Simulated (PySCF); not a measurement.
F3OV, charge -1, doublet, at a GFN2-xTB geometry (such geometries of metal compounds can be far from the true shape) (the multiplicity is a formal guess); PySCF with M062X/6-31G, IEF-PCM(water).

Input for PySCF:
```python
from pyscf import gto, scf, dft, solvent

mol = gto.M(
    atom='''
V     0.039724    0.159070   -0.056511
O     1.008430    0.479226   -1.196833
F     0.842332   -1.059040    1.047225
F    -1.083340   -1.170411   -0.619906
F    -0.756891    1.396959    0.780949
''',
    basis='6-31g',
    charge=-1,
    spin=1,
    verbose=4,
)

mf = dft.UKS(mol)
mf.xc = 'm062x'
mf = mf.PCM()
mf.with_solvent.method = 'IEF-PCM'
mf.with_solvent.eps = 78.3553
mf.kernel()
```

The log (banner, timings and long lists left out):

```
PySCF version 2.14.0

[INPUT] verbose = 4
[INPUT] num. atoms = 5
[INPUT] num. electrons = 59
[INPUT] charge = -1
[INPUT] spin (= nelec alpha-beta = 2S) = 1
[INPUT] symmetry False subgroup None
[INPUT] Mole.unit = angstrom
[INPUT] Symbol           X                Y                Z      unit          X                Y                Z       unit  Magmom
[INPUT]  1 V      0.039724000000   0.159070000000  -0.056511000000 AA    0.075067480572   0.300598734635  -0.106790313025 Bohr   0.0
[INPUT]  2 O      1.008430000000   0.479226000000  -1.196833000000 AA    1.905656515795   0.905605891771  -2.261686586842 Bohr   0.0
[INPUT]  3 F      0.842332000000  -1.059040000000   1.047225000000 AA    1.591776785957  -2.001295554959   1.978968440798 Bohr   0.0
[INPUT]  4 F     -1.083340000000  -1.170411000000  -0.619906000000 AA   -2.047215899786  -2.211756243178  -1.171452562975 Bohr   0.0
[INPUT]  5 F     -0.756891000000   1.396959000000   0.780949000000 AA   -1.430316696148   2.639869917246   1.475779727253 Bohr   0.0

nuclear repulsion = 335.557778570409
number of shells = 31
number of NR pGTOs = 178
number of NR cGTOs = 63
basis = 6-31g
ecp = {}

******** <class 'pyscf.solvent._attach_solvent.PCMUKS'> ********
method = PCMUKS
initial guess = minao
damping factor = 0
level_shift factor = 0
DIIS = <class 'pyscf.scf.diis.CDIIS'>
diis_start_cycle = 1
diis_space = 8
diis_damp = 0
SCF conv_tol = 1e-09
SCF conv_tol_grad = None
SCF max_cycles = 50
direct_scf = True
direct_scf_tol = 1e-13
number electrons alpha = 30  beta = 29
XC library pyscf.dft.libxc version 7.1.2
    S. Lehtola, C. Steigemann, M. J. T. Oliveira, and M. A. L. Marques,  SoftwareX 7, 1–5 (2018)
XC functionals = m062x
    Y. Zhao and D. G. Truhlar,  Theor. Chem. Acc. 120, 215 (2008)
    Y. Zhao and D. G. Truhlar,  Theor. Chem. Acc. 120, 215 (2008)
radial grids:
    Treutler-Ahlrichs [JCP 102, 346 (1995); DOI:10.1063/1.469408] (M4) radial grids

becke partition: Becke, JCP 88, 2547 (1988); DOI:10.1063/1.454033
pruning grids: <function nwchem_prune>
grids dens level: 3
symmetrized grids: False
atomic radii adjust function: <function treutler_atomic_radii_adjust>
small_rho_cutoff = 0
******** <class 'pyscf.solvent.pcm.PCM'> (In testing) ********

WARN: PCM is an experimental feature. It is still in testing.
Features and APIs may be changed in the future.

lebedev_order = 29 (302 grids per sphere)
eps = 78.3553
frozen = False
Set gradient conv threshold to 3.16228e-05
tot grids = 77776
PCM E_diel = -0.00277310178939545
Solvent Energy = -0.00277310178939545
init E= -1318.14804694959

PCM E_diel = -0.104390109175405
Solvent Energy = -0.104390109175405
cycle= 1 E= -1318.3825239385  delta_E= -0.234  |g|= 0.995  |ddm|= 1.74
PCM E_diel = -0.221090017512356
Solvent Energy = -0.221090017512356
cycle= 2 E= -1315.05578798518  delta_E= 3.33  |g|=  3.4  |ddm|= 1.89
PCM E_diel = -0.0936949432320418
Solvent Energy = -0.0936949432320418
cycle= 3 E= -1318.71239042448  delta_E= -3.66  |g|= 0.354  |ddm|=  1.4
PCM E_diel = -0.0939113565999409
Solvent Energy = -0.0939113565999409
cycle= 4 E= -1318.73981065452  delta_E= -0.0274  |g|= 0.185  |ddm|= 0.264
PCM E_diel = -0.0937858354761341
Solvent Energy = -0.0937858354761341
cycle= 5 E= -1318.75214663801  delta_E= -0.0123  |g|= 0.0343  |ddm|= 0.101
PCM E_diel = -0.0939991389659151
Solvent Energy = -0.0939991389659151
cycle= 6 E= -1318.75285467274  delta_E= -0.000708  |g|= 0.008  |ddm|= 0.0319
PCM E_diel = -0.0939951766101987
Solvent Energy = -0.0939951766101987
cycle= 7 E= -1318.75298237744  delta_E= -0.000128  |g|= 0.00356  |ddm|= 0.0197
PCM E_diel = -0.0939908855743096
Solvent Energy = -0.0939908855743096
cycle= 8 E= -1318.75303394998  delta_E= -5.16e-05  |g|= 0.00254  |ddm|= 0.0151
PCM E_diel = -0.0939772473120132
Solvent Energy = -0.0939772473120132
cycle= 9 E= -1318.7530473057  delta_E= -1.34e-05  |g|= 0.00163  |ddm|= 0.007
PCM E_diel = -0.0939874768288971
Solvent Energy = -0.0939874768288971
cycle= 10 E= -1318.75305386119  delta_E= -6.56e-06  |g|= 0.000384  |ddm|= 0.00689
PCM E_diel = -0.0939846685407169
Solvent Energy = -0.0939846685407169
cycle= 11 E= -1318.75305447586  delta_E= -6.15e-07  |g|= 0.000198  |ddm|= 0.00189
PCM E_diel = -0.0939843253511334
Solvent Energy = -0.0939843253511334
cycle= 12 E= -1318.753054674  delta_E= -1.98e-07  |g|= 0.00013  |ddm|= 0.000963
PCM E_diel = -0.0939842324340269
Solvent Energy = -0.0939842324340269
cycle= 13 E= -1318.75305477597  delta_E= -1.02e-07  |g|= 8.81e-05  |ddm|= 0.000721
PCM E_diel = -0.0939840922099534
Solvent Energy = -0.0939840922099534
cycle= 14 E= -1318.75305481696  delta_E= -4.1e-08  |g|= 6.44e-05  |ddm|= 0.000425
PCM E_diel = -0.0939838187702915
Solvent Energy = -0.0939838187702915
cycle= 15 E= -1318.75305485188  delta_E= -3.49e-08  |g|= 4.05e-05  |ddm|= 0.000528
PCM E_diel = -0.0939838644045099
Solvent Energy = -0.0939838644045099
cycle= 16 E= -1318.75305486443  delta_E= -1.25e-08  |g|= 3.37e-05  |ddm|= 0.000246
PCM E_diel = -0.0939837867908649
Solvent Energy = -0.0939837867908649
cycle= 17 E= -1318.75305487433  delta_E= -9.91e-09  |g|= 3.06e-05  |ddm|= 0.000221
PCM E_diel = -0.0939837425967114
Solvent Energy = -0.0939837425967114
cycle= 18 E= -1318.75305488454  delta_E= -1.02e-08  |g|= 2.49e-05  |ddm|= 0.000265
PCM E_diel = -0.0939838406607017
Solvent Energy = -0.0939838406607017
cycle= 19 E= -1318.75305489655  delta_E= -1.2e-08  |g|= 1.79e-05  |ddm|= 0.000434
PCM E_diel = -0.0939837718745119
Solvent Energy = -0.0939837718745119
cycle= 20 E= -1318.75305490279  delta_E= -6.23e-09  |g|= 8.71e-06  |ddm|= 0.000434
PCM E_diel = -0.0939838274676006
Solvent Energy = -0.0939838274676006
cycle= 21 E= -1318.75305490349  delta_E= -7.06e-10  |g|= 5.4e-06  |ddm|= 0.000136
PCM E_diel = -0.0939837999630507
Solvent Energy = -0.0939837999630507
Extra cycle  E= -1318.75305490354  delta_E= -5.23e-11  |g|= 5.47e-06  |ddm|= 1.2e-05
converged SCF energy = -1318.75305490354  <S^2> = 0.75970396  2S+1 = 2.0096805
```
